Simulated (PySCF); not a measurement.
Order these species by their calculated properties.

Each SMILES stands for a single optimised conformer of the isolated species, non-relativistic unless stated; the electronic structure was computed with PySCF and density fitting.

Dipoles, sizes and rotational constants follow the conformer. The torsions of the flexible species, by atom-mapped SMILES:
- `[CH3:1][S:2](=[O:3])(=[O:4])[c:5]1[cH:6][cH:7][cH:8][cH:9][cH:10]1`: C1–S2–C5–C6 89°
- `[CH2:1]=[CH:2][N:3]([CH2:4][CH3:5])[Si@@:6]([NH2:7])([F:8])[SiH3:9]`: C1–C2–N3–C4 3°, C2–N3–C4–C5 -84°, C2–N3–Si6–N7 54°, H–N7–Si6–N3 40°, H–N7–Si6–N3 -171°
- `[CH3:1][CH2:2][C:3]([F:4])([F:5])[Si@@H:6]1[CH2:7][SiH2:8][SiH2:9]1`: C1–C2–C3–F4 179°, C2–C3–Si6–C7 -89°

The conformers of `CC(C)O[Si@H](C)[SiH](N)N`, `O=C1CC[PH+](C2CC2)CC1`, `C[C@]1([SiH2]CF)CN[SiH2]N1` and `C#CC1=CS(=O)(=O)CCC1` aren't listed.

Problem. Rank by dipole moment, lowest first (PBE0/pcSseg-1 at GFN2-xTB geometries).
A. `CS(=O)(=O)c1ccccc1`
B. `C(C)N([Si@@](N)(F)[SiH3])C=C`
C. `CCC(F)(F)[Si@@H]1C[SiH2][SiH2]1`
D. `CC1=CC=CC=N1`

Solution. B (1.28 D), D (1.94 D), C (2.21 D), A (5.16 D).

Problem. By how much do the two ends of that ranking differ?

Solution. By 3.88 D, between `CS(=O)(=O)c1ccccc1` and `C=CN(CC)[Si@@](N)(F)[SiH3]`.

Problem. Rank by HOMO energy, lowest first (PBE0/pcSseg-1 at GFN2-xTB geometries).
A. `C=CN(CC)[Si@@](N)(F)[SiH3]`
B. `CCC(F)(F)[Si@@H]1C[SiH2][SiH2]1`
C. `O=C1CC[PH+](C2CC2)CC1`
D. `CS(=O)(=O)c1ccccc1`
E. `C1[C@@](N[SiH2]N1)([SiH2]CF)C`
F. `CC(C)O[Si@H](C)[SiH](N)N`

Solution. C (-11.10 eV), D (-8.06 eV), B (-7.68 eV), F (-6.61 eV), E (-6.50 eV), A (-5.97 eV).

Problem. Give the two extremes of that set in hartree.

Solution. `O=C1CC[PH+](C2CC2)CC1`: -0.408 Eh; `C=CN(CC)[Si@@](N)(F)[SiH3]`: -0.220 Eh.

Problem. Rank by HOMO–LUMO gap, highest first (PBE0/pcSseg-1 at GFN2-xTB geometries).
A. `S1(=O)(CCCC(C#C)=C1)=O`
B. `O=C1CC[PH+](C2CC2)CC1`
C. `C[C@]1([SiH2]CF)CN[SiH2]N1`
D. `Cc1ccccn1`

Solution. C (7.06 eV), D (6.66 eV), B (6.44 eV), A (5.93 eV).

Time and hardware: 8 timed runs behind this (PBE0/pcSseg-1 NMR shielding; inputs of 14 to 25 atoms) needed 13 to 91 s of wall time each (median 68 s), on one thread of Arm Neoverse N1 or Arm Neoverse V1 (where recorded). Some hosts were shared with other jobs, which can slow a run.
